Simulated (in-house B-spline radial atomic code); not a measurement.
Atomic self-consistent-field run: Cf V (Cf4+) (with a hole in an inner shell). Level of theory: Dirac-Hartree-Fock, average of the jj configuration, Fermi nucleus of rms radius 5.84348 fm; calculated with a radial B-spline atomic code at the basis-set limit.

In the input, a minus or plus after the letter marks the j = l - 1/2 or j = l + 1/2 subshell.

Command:
```bash
python run_scf.py task.json out
```
Settings (nuclear radius in fm, mass in u):
```
Z                98
configuration    1s2 2s2 2p6 3s2 3p6 3d-3 3d+6 4s2 4p6 4d10 4f14 5s2 5p6 5d10 5f9 6s2 6p6
hamiltonian      dirac
method           hf
spin_polarised   False
nucleus          fermi
rms_radius       5.84348
atomic_mass      251.07959
speed_of_light   137.035999084
```

Output (hartree, bohr):
```
 radial grid: 73 intervals, B-splines of order 8, outer radius 40.8511 bohr

 iter        energy (Eh)    residual
    1      -32858.679205    2.23e+00
    2      -32878.068298    7.48e-01
    3      -32890.480050    2.13e-01
    4      -32891.282068    7.19e-02
    5      -32891.359483    2.01e-02
    6      -32891.369217    7.86e-03
    7      -32891.370784    1.04e-03
    8      -32891.370831    4.16e-04
    9      -32891.370835    2.45e-05
   10      -32891.370835    2.61e-06
   11      -32891.370835    8.57e-08

 total energy                    -32891.37084
 kinetic                           41756.9939
 electron-nucleus                 -86044.3640
 electron-electron                 11395.9993

 first-order corrections (not in the total)
   Gaunt                            52.5919
   retardation                      -5.4991
   frequency dependence             -1.3717
   self-energy                      44.9010
   Uehling                         -12.3969
   Wichmann-Kroll                    0.7061
   recoil                            0.0399

 orbital      occ     eigenvalue          <r>       <r^2>       <1/r>     <1/r^3>       r_max    small
 1s1/2      2.000     -5003.7945    0.0124005 0.000218058      137.73           -    0.007214  1.48e-01
 2s1/2      2.000      -970.3801    0.0511241   0.0031719     35.3711           -     0.04395  3.53e-02
 2p1/2      2.000      -937.0931    0.0410372  0.00215486     35.3365           -      0.0308  3.55e-02
 2p3/2      4.000      -743.4857    0.0520779  0.00330838     24.5286     44513.5      0.0405  2.92e-02
 3s1/2      2.000      -256.3194     0.133118   0.0204542     12.8175           -      0.1242  1.23e-02
 3p1/2      2.000      -240.9476     0.124639    0.018265     12.7157           -      0.1146  1.23e-02
 3p3/2      4.000      -195.2361     0.144154   0.0241992     9.86078     11479.4      0.1335  1.05e-02
 3d3/2      3.000      -172.1575      0.12454   0.0182423     9.70892     2034.51      0.1024  1.02e-02
 3d5/2      6.000      -163.2719     0.129514   0.0195591     9.20841     1521.13      0.1071  9.87e-03
 4s1/2      2.000       -71.2555     0.286666   0.0928989     5.51246           -      0.2749  4.60e-03
 4p1/2      2.000       -64.2382     0.283852   0.0918346     5.40546           -      0.2703  4.50e-03
 4p3/2      4.000       -51.5811     0.320103    0.116449      4.4483     3189.27      0.3053  3.84e-03
 4d3/2      4.000       -40.4847     0.313445    0.113369     4.30091     558.224      0.2924  3.67e-03
 4d5/2      6.000       -38.2536     0.324341    0.120935     4.08437     393.364      0.3017  3.45e-03
 4f5/2      6.000       -23.5909     0.307272    0.109642     3.83945     101.548      0.2522  3.10e-03
 4f7/2      8.000       -23.0431     0.311694    0.112675     3.77641     94.9538       0.256  3.04e-03
 5s1/2      2.000       -18.2573     0.587444      0.3856     2.47223           -      0.5613  1.54e-03
 5p1/2      2.000       -15.2941     0.605931    0.412154     2.36385           -      0.5732  1.44e-03
 5p3/2      4.000       -12.0632     0.680879    0.520088      2.0083     787.162      0.6421  1.20e-03
 5d3/2      4.000        -7.5959     0.745745     0.63127     1.79584     116.785      0.6806  9.99e-04
 5d5/2      6.000        -7.1072     0.771363    0.675013     1.71843     81.3386      0.7025  9.34e-04
 5f5/2      3.857        -2.2181      1.02296     1.23931     1.27605     12.4538       0.824  5.48e-04
 5f7/2      5.143        -2.1540      1.04412     1.29251     1.24863     11.3815      0.8375  5.29e-04
 6s1/2      2.000        -4.1382      1.27901      1.8253     1.05051           -       1.177  3.88e-04
 6p1/2      2.000        -3.1296      1.38997     2.16342     0.95763           -       1.261  3.31e-04
 6p3/2      4.000        -2.5244      1.59832     2.85572     0.80693     131.843       1.442  2.48e-04
```

Time taken, with all properties: 1.2 s on 1 thread of Intel(R) Xeon(R) 6975P-C, with other jobs on the host.

For the Dirac Hamiltonian the kinetic term is c α·p + (β - 1)c².
